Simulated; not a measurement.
The same adduct formation along the group B, Al, Ga, In.

Computed with an electronic-structure code on PBE0-D4/def2-TZVP structures; ΔE is electronic, products minus reactants. CCSD(T)/CBS is the MP2 limit (def2-TZVPP, def2-QZVPP) plus CCSD(T) − MP2 in def2-TZVPP, frozen cores. This one scheme is used for every species. DFT in def2-TZVPP. def2 core potentials past Kr. For Ga, In outer-core shells are correlated without core-valence functions, which leaves a few kJ/mol of doubt a bond. Scalar relativity is left out up to krypton. One conformer a species, not always the lowest.

| reaction | CCSD/CBS(def2) (kJ/mol) | HF/CBS(def2) (kJ/mol) | LDA (SPW92) (kJ/mol) | CCSD(T)/CBS(def2) (kJ/mol) |
| --- | --- | --- | --- | --- |
| `CBC` + NH₃ → `C[BH-](C)[NH3+]` | -82 | -40 | -133 | -88 |
| `[CH3][AlH][CH3]` + NH₃ → `[CH3][AlH-]([CH3])[NH3+]` | -110 | -95 | -133 | -113 |
| `[CH3][GaH][CH3]` + NH₃ → `[CH3][GaH-]([CH3])[NH3+]` | -82 | -63 | -107 | -85 |
| `[CH3][InH][CH3]` + NH₃ → `[CH3][InH-]([CH3])[NH3+]` | -74 | -55 | -90 | -77 |

Largest T1 diagnostic: 0.012, for `[CH3][InH][CH3]`.

Wall-clock times of runs on species here (4 to 14 atoms): PBE0-D4/def2-TZVPP single point (9 runs), 0.46 to 9 s each; PBE0-D4/def2-TZVP vibrational analysis (9 runs), 7.5 s to 9.4 min each. They ran on 2 to 4 threads of various AMD EPYC and Arm Neoverse processors (where recorded). Some hosts were shared with other jobs. The program was a development build.
